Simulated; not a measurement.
**C5H8AlN: where a starting geometry ends**

The starting geometry of this gas-phase singlet was optimised with GFN2-xTB.

```xyz
15

C    -2.4860   -0.2083   -0.4561
C    -1.4466   -0.8195    0.0960
C    -0.0274   -0.5904   -0.2824
C     0.7836   -1.9262   -0.2592
C     1.3806   -1.6613    0.9997
Al    0.6660    0.5023    1.4165
N     1.7048   -1.1542    1.9970
H    -3.4922   -0.3713   -0.1111
H    -2.3650    0.4823   -1.2756
H    -1.6108   -1.5131    0.9163
H     0.0295   -0.1550   -1.2852
H     0.1702   -2.8289   -0.2707
H     1.5305   -1.9813   -1.0506
H     1.7796    1.5388    1.1750
H    -0.3779    0.6614    2.5389
```

Task: Predict what becomes of its bonds when it is optimised with B3LYP/def2-SVP.

Result: A bond breaks, giving a structure given below by its coordinates. Distances that change by over a tenth: C2–Al6 (2.82 → 2.25 Å). Contacts that open: Al6–N7 (2.04 → 4.44 Å).

The energy falls by 0.54 eV over 50 steps:

```tsv
step	E − E(last) (eV)
1	0.538
6	0.190
12	0.174
17	0.153
23	0.150
28	0.148
34	0.104
39	0.030
45	0.000
50	0.000
```

Final geometry (Å):

```json
{"atom": "C", "x (Å)": "-2.2113", "y (Å)": "0.2363", "z (Å)": "-0.4172"}
{"atom": "C", "x (Å)": "-1.3906", "y (Å)": "-0.8041", "z (Å)": "-0.0781"}
{"atom": "C", "x (Å)": "0.0746", "y (Å)": "-0.7720", "z (Å)": "-0.1066"}
{"atom": "C", "x (Å)": "0.8073", "y (Å)": "-2.0881", "z (Å)": "0.1543"}
{"atom": "C", "x (Å)": "2.2277", "y (Å)": "-1.8957", "z (Å)": "0.4641"}
{"atom": "Al", "x (Å)": "-0.3594", "y (Å)": "0.6573", "z (Å)": "1.2880"}
{"atom": "N", "x (Å)": "3.3480", "y (Å)": "-1.7245", "z (Å)": "0.7051"}
{"atom": "H", "x (Å)": "-3.2803", "y (Å)": "0.1959", "z (Å)": "-0.1991"}
{"atom": "H", "x (Å)": "-1.8581", "y (Å)": "1.0765", "z (Å)": "-1.0234"}
{"atom": "H", "x (Å)": "-1.8476", "y (Å)": "-1.6334", "z (Å)": "0.4812"}
{"atom": "H", "x (Å)": "0.4894", "y (Å)": "-0.2140", "z (Å)": "-0.9592"}
{"atom": "H", "x (Å)": "0.3491", "y (Å)": "-2.6256", "z (Å)": "1.0026"}
{"atom": "H", "x (Å)": "0.7449", "y (Å)": "-2.7720", "z (Å)": "-0.7128"}
{"atom": "H", "x (Å)": "-0.1094", "y (Å)": "2.1348", "z (Å)": "0.7981"}
{"atom": "H", "x (Å)": "-0.7458", "y (Å)": "0.2040", "z (Å)": "2.7513"}
```

The end wasn't checked by frequencies. Run with an electronic-structure code, 2.3 min on 4 threads of Arm Neoverse V1 (shared host).
